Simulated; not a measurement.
Consider the redistribution: `BCS[SiH2]C` + `FC[SiH2][SiH2]F` → `C[SiH2][SiH2][SiH2]F` + `BCSCF`.

Calculated with an electronic-structure code (gas phase, PBE0-D4/def2-TZVP geometries, no zero-point term in ΔE). CCSD(T)/CBS is the MP2 limit (def2-TZVPP, def2-QZVPP) plus CCSD(T) − MP2 in def2-TZVPP, frozen cores. Functionals use def2-TZVPP. B3LYP here is the variant with VWN-RPA as its local correlation; programs differ in this. One conformer a species, not always the lowest.

(1) Is it downhill or uphill in electronic energy at CCSD(T)/CBS, and by how much? (Best estimate.)

(2) What do these levels give: PBE-D4, r2SCAN, B3LYP, HF/def2-TZVPP, SCS-MP2/def2-QZVPP, MP2/CBS(def2)? (An estimate is asked.)

Largest T1 diagnostic among the species: 0.012.

## Answers

(1) The program gave: Uphill: ΔE = +13.6 kcal/mol.

(2) The calculation gave: PBE-D4 10.0, r2SCAN 12.0, B3LYP 13.1, HF/def2-TZVPP 16.0, SCS-MP2/def2-QZVPP 15.2, MP2/CBS(def2) 15.1 kcal/mol.

From PBE to PBE0 (25 % exact exchange), in def2-TZVPP and without D4, ΔE moves by +1.2 kcal/mol. In def2-TZVPP, CCSD(T) changes the Hartree–Fock value by −2.9 kcal/mol (the triples alone add −0.5 kcal/mol) and MP2 changes it by −1.4 kcal/mol.

Wall-clock times of runs on species here: PBE0-D4/def2-TZVP vibrational analysis (2 runs), 3.8 to 4.6 min each. They ran on 4 threads of Arm Neoverse N1 or Intel Xeon Platinum 8375C. Shared hosts; development build.
